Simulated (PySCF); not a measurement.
Species: trans-Sn(NCMe)2F4, C4H6F4N2Sn.
SMILES: `CC#[N]->[Sn]([F])([F])([F])([F])<-[N]#CC`

The closed-shell ground state was solved at several levels (PySCF, density fitting, gas phase). Isolated species at its PBE0-D3(BJ)/def2-SVP geometry, gas phase. Atoms past krypton carry effective core potentials; spin–orbit coupling is left out.

```tsv
level	basis functions	HOMO (eV)	LUMO (eV)	gap (eV)	dipole (D)
PBE0/pcSseg-1 (def2-TZVP on Sn)	250	-8.77	-0.61	8.16	0.60
wB97X-D/def2-SVPD	292	-11.01	1.13	12.14	0.60
```

(1) What might wB97X-D/pcSseg-1 (def2-TZVP on Sn) (250 basis functions) give for the same quantities?

(2) Over all these levels, which gives the widest orbital gap and which the narrowest?

(3) How far do the dipole and the HOMO energy spread over the levels?

Answers

(1) HOMO -10.77 eV, LUMO 1.22 eV, gap 11.99 eV, dipole 0.60 D.

(2) wB97X-D/def2-SVPD (range-separated hybrid) has the widest, 12.14 eV, and PBE0/pcSseg-1 (def2-TZVP on Sn) (global hybrid, 25 % exact exchange) the narrowest, 8.16 eV. Functional and basis both differ between the two, so the spread mixes both effects.

(3) The dipole runs from 0.60 to 0.60 D (mean 0.60 D) and the HOMO from -11.01 to -8.77 eV.

Wall time of the runs with 17 atoms in the input: wB97X-D/pcSseg-1 Sn:def2-TZVP NMR shielding, 2.4 min; PBE0/pcSseg-1 Sn:def2-TZVP NMR shielding, 2.7 min; TDDFT wB97X-D/def2-SVPD, 6.2 min. They ran on one thread of AMD EPYC. The times give a sense of scale, and aren't a controlled comparison. The hosts were shared with other jobs.
